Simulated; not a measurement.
`FC[SiH]1C[SiH2]1` → `C1[SiH2][SiH2]1` + `[CH]F` at 600 K and 1 bar (formal loss of a carbene).

Gas-phase electronic energies from the program, PBE0-D4/def2-TZVP geometries. CCSD(T)/CBS adds triple-zeta CCSD(T) − MP2 to the extrapolated MP2 energy (def2 sets, frozen cores). This one scheme is used for every species. One conformer a species, not always the lowest. Close contacts that the SMILES don't draw, and that count in the energies: H···Si 1.63 Å in `FC[SiH]1C[SiH2]1`.

```json
{"species": "`FC[SiH]1C[SiH2]1`", "CCSD(T)/CBS energy (Eh)": "-758.20211", "H − E (kJ/mol)": "282.0", "S (J/(mol·K))": "456.4"}
{"species": "`C1[SiH2][SiH2]1`", "CCSD(T)/CBS energy (Eh)": "-619.77066", "H − E (kJ/mol)": "205.5", "S (J/(mol·K))": "367.8"}
{"species": "`[CH]F`", "CCSD(T)/CBS energy (Eh)": "-138.29972", "H − E (kJ/mol)": "54.0", "S (J/(mol·K))": "249.2"}
```

H − E and S are ideal-gas, rigid-rotor, harmonic terms from PBE0-D4/def2-TZVP, for one conformer and one mirror image of each species. 1 Eh = 2625.50 kJ/mol, R = 8.31446 J/(mol·K).

Q: By hand: ΔE, ΔH, ΔS and ΔG.

A: ΔE = (-619.77066) + (-138.29972) − (-758.20211) = 0.13173 Eh = 345.9 kJ/mol. Δ(H − E) = 205.5 + 54.0 − 282.0 = -22.5, so ΔH = 323.4 kJ/mol. ΔS = 367.8 + 249.2 − 456.4 = 160.6 J/(mol·K). ΔG = 323.4 − 600 × (160.6)/1000 = 227.0 kJ/mol.

Q: By hand: the equilibrium constant, and the temperature at which ΔG would vanish if ΔH and ΔS stayed fixed.

A: log₁₀ K = −ΔG/(RT ln 10) = -19.8. ΔG = 0 at ΔH/ΔS = 2014 K.

The number of gas molecules changes by +1, which sets the sign of ΔS. A doubt of 5 kJ/mol in ΔE shifts log₁₀ K by 0.4 here. Other conformers and mirror images would add mixing entropy, several J/(mol·K) or more a flexible species. Modes under 60 cm⁻¹, often nearly free rotors, make the harmonic entropy too high. These are equilibria of isolated gas molecules and say nothing of rates. Largest T1 diagnostic: 0.018 (customary marks: 0.02 for closed shells, 0.045 for open ones).

Wall-clock times of runs on species here (3 to 12 atoms): PBE0-D4/def2-TZVP relaxation (3 runs), 6 to 42 s each; PBE0-D4/def2-TZVP vibrational analysis (3 runs), 5.5 s to 3 min each. They ran on 2 to 4 threads of AMD EPYC 7B13 or Arm Neoverse V2 (where recorded). Some hosts were shared, so the times are rough. The program was a development build.
